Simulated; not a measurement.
Reactions of `F[SiH]1[CH2][GeH2]1`.

Isolated molecules relaxed with PBE0-D4/def2-TZVP; ΔE leaves out vibrations. CCSD(T)/CBS adds triple-zeta CCSD(T) − MP2 to the extrapolated MP2 energy (def2 sets, frozen cores). This one scheme is used for every species, atoms too. Functionals use def2-TZVPP. B3LYP here is the variant with VWN-RPA as its local correlation; programs differ in this. Open shells (•) are unrestricted, without spin–orbit coupling. Spin–orbit coupling would lower the free atoms: a little for C, F, Si; clearly for Ge. Bonds to Ge, Se are less sure, by a few kJ/mol each and by 10 to 20 or more in all where they break to atoms, as the def2 sets lack core-valence functions. Scalar relativity is left out up to krypton. One conformer a species, not always the lowest.

```csv
reaction,CCSD(T)/CBS(def2) (kJ/mol)
`F[SiH]1[CH2][GeH2]1` + SiH₄ → `[SiH3][SiH]1[CH2][GeH2]1` + H–F,104
`F[SiH]1[CH2][GeH2]1` + H₂S → `S[SiH]1[CH2][GeH2]1` + H–F,59
`F[SiH]1[CH2][GeH2]1` + `N[SiH]([SiH3])[SeH]` → `[SiH3][SiH]1[CH2][GeH2]1` + `N[SiH](F)[SeH]`,?
`F[SiH]1[CH2][GeH2]1` → `F[CH]1[SiH2][GeH2]1`,251
`F[SiH]1[CH2][GeH2]1` + CH₄ → `C[SiH]1[CH2][GeH2]1` + H–F,122
`F[SiH]1[CH2][GeH2]1` + H₂ → `[CH2]1[SiH2][GeH2]1` + H–F,99
`F[SiH]1[CH2][GeH2]1` + HCl → `Cl[SiH]1[CH2][GeH2]1` + H–F,26
`F[SiH]1[CH2][GeH2]1` → C• + F• + Ge• + 5 H• + Si•,?
```

(1) Fill in the missing values. (Estimate.)

Largest T1 diagnostic: 0.013, for `F[CH]1[SiH2][GeH2]1`.

Results:

(1) The program gave: `F[SiH]1[CH2][GeH2]1` + `N[SiH]([SiH3])[SeH]` → `[SiH3][SiH]1[CH2][GeH2]1` + `N[SiH](F)[SeH]`: -47.6 kJ/mol; `F[SiH]1[CH2][GeH2]1` → C• + F• + Ge• + 5 H• + Si•: +2996.7 kJ/mol.

Wall times of runs on species here (2 to 12 atoms): PBE0-D4/def2-TZVPP single point (15 runs), 0.05 to 4.5 s each; PBE0-D4/def2-TZVP vibrational analysis (9 runs), 0.15 s to 3.9 min each; PBE0-D4/def2-TZVP relaxation (15 runs), 0.15 to 34 s each; CCSD(T)/def2-TZVPP single point (15 runs), 0.1 s to 3.9 min each. They ran on 2 to 4 threads of various Arm Neoverse and Intel Xeon processors (where recorded). Some hosts were shared with other jobs. The program was a development build.
